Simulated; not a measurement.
Minus the highest occupied eigenvalue as an estimate of the ionisation energy, La40+ to La56+. The LB94 potential has the -1/r tail that LDA and GGA lack but no energy functional. Method: scalar-relativistic Kohn-Sham, LB94 model potential, spin-polarised, spherical densities, finite nucleus; open shells are filled with parallel spins first (spin-orbit coupling, left out, can overturn this in heavy ions); Fermi nuclear charge, rms radius 4.855 fm; computed with a radial shooting solver on a logarithmic mesh with Libxc functionals.

species  configuration     HOMO  -e(HOMO) (eV)  <r> (bohr)  IE, NIST (eV)    kind
La40+     [Ne] 3s2 3p5  3p down         3065.9       0.254           3036  theory
La41+     [Ne] 3s2 3p4  3p down         3155.7       0.252           3133  theory
La42+     [Ne] 3s2 3p3    3p up         3260.3       0.251           3222  theory
La43+     [Ne] 3s2 3p2    3p up         3352.3       0.249           3416  theory
La44+     [Ne] 3s2 3p1    3p up         3444.8       0.247           3515  theory
La45+         [Ne] 3s2       3s         3721.0       0.253           3704  theory
La46+         [Ne] 3s1    3s up         3816.4       0.252           3800  theory
La47+             [Ne]       2p         8771.7      0.0922           8669  theory
La48+     [He] 2s2 2p5  2p down         9017.7      0.0914           8914  theory
La49+     [He] 2s2 2p4  2p down         9262.6      0.0907           9184  theory
La50+     [He] 2s2 2p3    2p up         9570.6      0.0899           9437  theory
La51+     [He] 2s2 2p2    2p up         9825.9      0.0892          10136  theory
La52+     [He] 2s2 2p1    2p up        10079.9      0.0885          10426  theory
La53+         [He] 2s2       2s        10798.5       0.102          10789  theory
La54+         [He] 2s1    2s up        11039.5       0.101        11033.4  theory
La55+             [He]       1s          45135      0.0249        45145.0  theory
La56+              1s1    1s up          46165      0.0247        46245.8  theory

Reference values: NIST Atomic Spectra Database (exp. = measured, semi-emp. = semi-empirical, theory = theoretical value adopted there). Open shells are spherical and high-spin; term and fine-structure splittings are not resolved. Spin-orbit splitting is averaged out at the scalar-relativistic level.

Time and hardware: 17 timed runs behind this needed 0.03 to 0.1 s of wall time each (median 0.07 s), on one thread (processor not recorded).
